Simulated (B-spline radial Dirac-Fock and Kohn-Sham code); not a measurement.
# Binding energies of Es⁶⁹⁺

System: Es⁶⁹⁺ in the configuration [Ar] 3d10 4s2; nuclear rms radius 5.8505 fm (A = 252).

The run's input, task.json:

```json
{"items": [{
  "Z": 99,
  "q": 69,
  "cfg": [[1, 0, 2], [2, 0, 2], [2, 1, 6], [3, 0, 2], [3, 1, 6], [3, 2, 10], [4, 0, 2]],
  "A": 252,
  "rrms": 5.8505,
  "do": ["binding"]
}]}
```

Command: `python xray_run.py task.json out`

The computed values come from an atomic code on a B-spline grid: ΔSCF Dirac-Fock with Breit, self-energy and vacuum polarisation, finite nucleus, configuration average. Correlation energy is missing from these numbers. Energies are counted from the vacuum level.

All terms are in eV, carry their sign (relaxation lowers the binding energy) and add up to the binding energy; ⟨r⟩ is the mean radius of the orbital in the initial state.

| subshell | −ε (Koopmans) | relaxation | Breit | self-energy | vacuum polarisation | binding energy | ⟨r⟩ (bohr) |
| --- | --- | --- | --- | --- | --- | --- | --- |
| K (1s) | 144140.7 | -63.38 | -619.61 | -463.78 | 129.73 | 143123.6 | 0.012 |
| L1 (2s) | 31574.8 | -22.56 | -81.55 | -80.46 | 21.98 | 31412.2 | 0.050 |
| L2 (2p1/2) | 30675.9 | -28.11 | -134.37 | -10.45 | 3.42 | 30506.3 | 0.040 |
| L3 (2p3/2) | 25092.0 | -21.52 | -67.79 | -7.72 | -0.60 | 24994.3 | 0.051 |
| M1 (3s) | 11379.8 | -3.89 | -18.91 | -19.74 | 5.42 | 11342.7 | 0.129 |
| M2 (3p1/2) | 10979.6 | -4.90 | -30.56 | -3.22 | 0.95 | 10941.8 | 0.121 |
| M3 (3p3/2) | 9596.9 | -3.42 | -15.07 | -2.36 | -0.19 | 9575.9 | 0.139 |
| M4 (3d3/2) | 9012.6 | -5.05 | -13.94 | 0.97 | -0.22 | 8994.4 | 0.119 |
| M5 (3d5/2) | 8742.2 | -4.41 | -9.68 | 0.32 | -0.20 | 8728.2 | 0.124 |
| N1 (4s) | 5608.0 | -0.37 | -6.69 | -6.85 | 1.88 | 5595.9 | 0.255 |

For the deepest level, K (1s), the Breit terms make up -0.433 % of the binding energy, QED -0.233 % and orbital relaxation -0.044 %.

Spin-orbit splittings: 2p 5512.0 eV, 3p 1366.0 eV, 3d 266.2 eV.

Going to the tabulated ground configuration of the next ion removes an electron from N1 (4s), computed at 5595.9 eV. NIST lists 5600 ± 50 eV as the ionisation energy of this species (theoretical), +4.06 eV from the computed value, within the stated uncertainty.
